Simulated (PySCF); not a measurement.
## Core-level binding energies of Cu(SMe2)(SeMe)

Species: Cu(SMe2)(SeMe), C₃H₉CuSSe (singlet state).
Bonds: Cu1–S2, Cu1–Se11, S2–C3, S2–C4, Se11–C12. Hydrogens: H5, H6, H7 on C3; H8, H9, H10 on C4; H13, H14, H15 on C12.

The calculation used delta-SCF UKS SCAN, pcX-2 on the ionised atom (unc-x2c-TZVPall on a metal), pcseg-1 elsewhere, spin-free X2C (PySCF 2.14.0). Vertical ΔSCF values, vacuum level as zero.

Problem. List the computed XPS lines with their assignment.

Solution. 
| atom(s) | environment | level | binding energy (eV) | 2p1/2 (eV) | above the level's lowest (eV) | count |
| --- | --- | --- | --- | --- | --- | --- |
| S2 | sulfur bonded to 2 C and Cu | S 1s | 2478.28 | – | 0.00 | 1 |
| Cu1 | copper bonded to S and Se | Cu 2p3/2 | 937.46 | 958.11 | 0.00 | 1 |
| C3/C4 | carbon bonded to S and 3 H | C 1s | 291.72 | – | +1.94 | 2 |
| C12 | carbon bonded to Se and 3 H | C 1s | 289.78 | – | 0.00 | 1 |

Lowest listed C 1s: C12, bonded to Se and 3 H. Highest, 1.94 eV above it: C3/C4, bonded to S and 3 H.

Problem. Which effective nuclear charge Zeff reproduces each element's mean 1s value in the hydrogen-like formula E = 13.606 eV × Zeff²?

Solution. C (Z = 6): mean 291.1 eV, Zeff = 4.63, Z − Zeff = 1.37; S (Z = 16): mean 2478.3 eV, Zeff = 13.50, Z − Zeff = 2.50. Means run over the listed sites, weighted by atom count.

Problem. Give the binding energy of S 1s of S2 in hartree and in kJ/mol.

Solution. 2478.28 eV = 91.0751 Eh = 239118 kJ/mol.

Atoms equivalent by their bonding share one computed value, that of the first of them. Not every level is listed. The unrestricted hole states depart most from a pure doublet (⟨S²⟩ = 0.75; over 0.85 named) for C 1s of C3/C4 (0.88), which makes this value less certain. Spin–orbit and ligand-field terms were added within each 2p shell after the spin-free SCF. 2p1/2 minus 2p3/2 (ligand field included): Cu 20.66 eV. Satellites of the metal's 2p lines aren't described. No level of selenium is listed. Isolated species at its PBE0-D3(BJ)/def2-SVP geometry, gas phase. Metal 2p energies of this one-determinant scheme are less reliable than its 1s energies.

The PySCF run behind this (15 atoms in its input) took 83 s on one thread of Arm Neoverse V1, with a peak memory of 0.8 GiB. The host was shared with other jobs, which can slow a run.
